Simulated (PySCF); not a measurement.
Constitutional and geometric isomers with formula C2H6O2. Isolated molecules, 0 K electronic values unless said otherwise. One relaxed conformer stands for each flexible species; it need not be the lowest. Strings in code marks are SMILES.

These are PBE-D3(BJ)/def2-TZVP // PBE0-D3(BJ)/def2-TZVP (PySCF 2.14.0) values and carry that method's errors. All candidates: neutral, multiplicity 1. 

```yaml
HOMO–LUMO gap: 6.25 eV
HOMO: -6.56 eV
```

Task: Which member has these values?
A) `CC(O)O` (O–C–O–H torsion 74°, O–C–O–H torsion -74°)
B) `COCO` (C–O–C–O torsion 68°, O–C–O–H torsion 64°)
C) `OCCO`

Result: A, `CC(O)O` (O–C–O–H torsion 74°, O–C–O–H torsion -74°). The others give `OCCO`: 5.93 eV, -6.06 eV; `COCO` (C–O–C–O torsion 68°, O–C–O–H torsion 64°): 6.62 eV, -6.26 eV
